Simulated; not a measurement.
The ytterbium ion Yb2+, 68 electrons, occupied as [Xe] 4f14 (the NIST ground configuration). Calculated with a radial shooting solver on a logarithmic mesh with Libxc functionals: scalar-relativistic Kohn-Sham, LDA (Slater exchange, Perdew-Wang correlation), spin-unpolarised, spherical densities, finite nucleus; Fermi nuclear charge, rms radius 5.3108 fm.

Normalised radial functions P(r) = r R(r), r in bohr:

```
   r/bohr * 4f (the largest magnitude, 1.15, reaches the edge; | marks zero)
0.0007158 *
0.0008333 *
0.0009701 *
 0.001129 *
 0.001315 *
 0.001531 *
 0.001782 *
 0.002074 *
 0.002415 *
 0.002811 *
 0.003273 *
  0.00381 *
 0.004436 *
 0.005164 *
 0.006011 *
 0.006998 *
 0.008082 *
 0.009409 *
  0.01095 *
  0.01275 *
  0.01485 *
  0.01728 *
  0.02012 *
  0.02342 *
  0.02727 *
  0.03174 *
  0.03695 *
  0.04302 *
  0.05008 |*
   0.0583 |*
  0.06788 | *
  0.07902 |  *
  0.09199 |    *
   0.1071 |      *
   0.1247 |         *
   0.1451 |             *
    0.169 |                  *
   0.1967 |                        *
    0.229 |                               *
   0.2666 |                                      *
   0.3103 |                                            *
   0.3613 |                                                  *
   0.4206 |                                                     *
   0.4896 |                                                      *
     0.57 |                                                     *
   0.6636 |                                                 *
   0.7725 |                                            *
   0.8994 |                                      *
    1.039 |                                *
    1.209 |                          *
    1.408 |                    *
    1.639 |               *
    1.908 |           *
    2.221 |        *
    2.586 |     *
     3.01 |   *
    3.504 |  *
    4.079 |*
    4.749 |*
    5.529 *
    6.436 *
    7.493 *
    8.723 *
    10.15 *
```

4f: eigenvalue -17.962 eV, 0 radial nodes, <r> = 0.779 bohr, 90 % of the charge inside 1.37 bohr.

The run behind this took 0.18 s of wall time on one thread (processor not recorded).
